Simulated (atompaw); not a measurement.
Pseudopotential generation for californium (Cf): PAW (atompaw), PBE, scalar-relativistic.

atompaw 4.2.0.5 input, output lines left out:

```
Cf 98
GGA-PBE scalarrelativistic loggrid 2001 logderivrange -4 5 226
7 7 6 5 0 0
7 0 1
7 1 1
6 2 0
5 3 10
0 0 0
c
c
c
c
c
c
v
c
c
c
c
v
v
c
c
c
v
c
v
3
3.00 2.95 2.00 2.05
y
0.8
n
n
y
1.05
n
y
2.7
n
custom polynom vanderbiltortho sinc
4 0 troulliermartins
3.00
3.00
2.45
3.00
3.00
3.00
1.10
1.10
```

All-electron outer shells of the reference configuration (PBE, scalar-relativistic, ld1.x):

```json
{"shell": "5d", "level (eV)": "-128.23", "outermost node (bohr)": "0.39", "outermost maximum (bohr)": "0.71"}
{"shell": "6s", "level (eV)": "-58.15", "outermost node (bohr)": "0.69", "outermost maximum (bohr)": "1.18"}
{"shell": "6p", "level (eV)": "-25.98", "outermost node (bohr)": "0.79", "outermost maximum (bohr)": "1.44"}
{"shell": "5f", "level (eV)": "-5.87", "outermost node (bohr)": "0.38", "outermost maximum (bohr)": "0.87"}
{"shell": "7s", "level (eV)": "-5.07", "outermost node (bohr)": "1.56", "outermost maximum (bohr)": "3.21"}
{"shell": "6d", "level (eV)": "-2.00", "outermost node (bohr)": "0.94", "outermost maximum (bohr)": "2.32"}
{"shell": "7p", "level (eV)": "-1.66", "outermost node (bohr)": "2.04", "outermost maximum (bohr)": "4.90"}
```

**Question.** Estimate the cutoffs (Ry, on a coarse ladder) from which the occupation-weighted sum of valence levels, in a spherical-Bessel basis at the reference potential, stays within 10 and 1 mRy of its value at 400 Ry.

**Answer.** 160 Ry and 260 Ry.

**Question.** Does the potential have ghost states?

**Answer.** Ghost state, extra bound levels that the all-electron valence spectrum of the same l lacks: s at -119.5 eV. A true bound ghost makes a file unfit for plane-wave use. The logarithmic derivative shows an extra or strongly shifted pseudo pole above the reference energy (p near 1.71 Ry).

**Question.** Is the overlap operator S = 1 + Σ q|β⟩⟨β| positive definite (Bessel basis up to 400 Ry)?

**Answer.** Yes: its lowest eigenvalue is 0.13 (s channel).

**Question.** Which valence shell sets the plane-wave cutoff?

**Answer.** 5f: its level needs 160 Ry to come within 1 mRy, against 15 Ry for 6p.

Run time: the atompaw run behind this took 8.7 s of wall time on one thread (processor not recorded).
